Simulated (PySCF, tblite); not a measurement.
Isomers of C5H13FSi, one GFN2-xTB conformer each. Single-point energies are computed at PBE0/pcSseg-1 (PySCF, gas phase, no added dispersion term), electronic only.

| SMILES | GFN2-xTB relative energy (kJ/mol) |
| --- | --- |
| CC[SiH](CC)CF | 70.0 |
| CC(C)[SiH2][C@@H](C)F | 35.3 |
| C[SiH2]CC(C)(C)F | 0.0 |

Conformers: `[CH3:1][CH2:2][SiH:3]([CH2:4][CH3:5])[CH2:6][F:7]` with C1–C2–Si3–C4 -61°, C2–Si3–C4–C5 179°, C2–Si3–C6–F7 -174°; `[CH3:1][CH:2]([CH3:3])[SiH2:4][C@@H:5]([CH3:6])[F:7]` with C1–C2–Si4–C5 -64°, C2–Si4–C5–C6 176°; `[CH3:1][SiH2:2][CH2:3][C:4]([CH3:5])([CH3:6])[F:7]` with C1–Si2–C3–C4 162°, Si2–C3–C4–C5 61°.

What does PBE0/pcSseg-1 give for the same structures?

| SMILES | PBE0/pcSseg-1 E (Eh) | PBE0/pcSseg-1 (kJ/mol) | GFN2-xTB (kJ/mol) | point group |
| --- | --- | --- | --- | --- |
| C[SiH2]CC(C)(C)F | -587.20408 | 0.0 | 0.0 | C1 |
| CC[SiH](CC)CF | -587.18800 | 42.2 | 70.0 | C1 |
| CC(C)[SiH2][C@@H](C)F | -587.18168 | 58.8 | 35.3 | C1 |

Both levels put the same isomer lowest; measured from each level's own lowest isomer, the values differ by up to 27.8 kJ/mol (CC[SiH](CC)CF: 70.0 against 42.2). 

Which frontier levels, dipoles and rotational constants go with these structures?

| SMILES | HOMO (eV, PBE0/pcSseg-1) | LUMO (eV) | dipole (D) | A, B, C (MHz) |
| --- | --- | --- | --- | --- |
| C[SiH2]CC(C)(C)F | -8.38 | 1.08 | 1.95 | 3916, 1089, 1049 |
| CC[SiH](CC)CF | -7.95 | 1.09 | 2.15 | 2551, 1326, 938.4 |
| CC(C)[SiH2][C@@H](C)F | -7.85 | 0.93 | 1.53 | 3726, 1069, 1012 |

What happens when harmonic zero-point energies from GFN2-xTB frequencies are added?

```tsv
SMILES	ZPE (kJ/mol)	electronic (kJ/mol)	with ZPE (kJ/mol)
C[SiH2]CC(C)(C)F	432.6	0.0	0.0
CC[SiH](CC)CF	440.6	42.2	50.1
CC(C)[SiH2][C@@H](C)F	435.9	58.8	62.0
```

The zero-point energies span 8.0 kJ/mol. The order is unchanged.

Wall times with 20 atoms in the input: PBE0/pcSseg-1 NMR shielding in PySCF (3 runs), 34 to 70 s each. They ran on one thread of Arm Neoverse N1 or Arm Neoverse V1. Each time covers all that its run computed. The hosts were shared, so the times are rough.
